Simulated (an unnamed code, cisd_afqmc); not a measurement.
System: SnO$_{2}$H$_{2}$, charge 0, singlet. SnO2H2 (SMILES [OH][Sn][OH]).
B3LYP-D3(BJ)/def2-TZVP minimum from the unnamed code:
```
O
H 1 0.9629
Sn 1 2.0048 2 117.21
O 3 1.9831 1 92.18 2 -180.00
H 4 0.9662 3 112.54 1 0.00
```
Charge 0, spin multiplicity 1.

Total energies in def2-SVP, 18 correlated electrons, 11 frozen orbitals. Radicals and triplets start from unrestricted determinants; spin-orbit coupling is neglected. Cores are frozen in correlated methods (noble-gas shells, and filled d and f shells in the p block). Past Kr the def2 sets carry scalar-relativistic core potentials. AFQMC/CISD: phaseless, guided by CISD from CCSD amplitudes; bars are statistical, one sigma. Outlying blocks are dropped, and bars are widened where a walk drifts. Over all cases where full CI ran beside it in this data, AFQMC minus full CI had a median of +0.1 mEh and passed +0.4 mEh in a tenth of the cases. Spin-orbit terms, left out, reach several kcal/mol for Br and I, and more for heavier atoms.

| method | program | energy (Eh) | minus CCSDT(Q) (mEh) |
|---|---|---|---|
| HF | unnamed code | -364.15123 | 481.98 |
| MP2 | unnamed code | -364.60444 | 28.77 |
| CCSD | unnamed code | -364.61901 | 14.19 |
| CCSD(T) | unnamed code | -364.63067 | 2.54 |
| CCSDT(Q) | unnamed code | -364.63321 | 0.00 |
| AFQMC/CISD | cisd_afqmc | -364.6335 ± 0.0004 | -0.3 ± 0.4 |

Rough core times of the unnamed code's runs on a shared machine: CCSD(T) under 20 s, CCSDT(Q) 90 s.
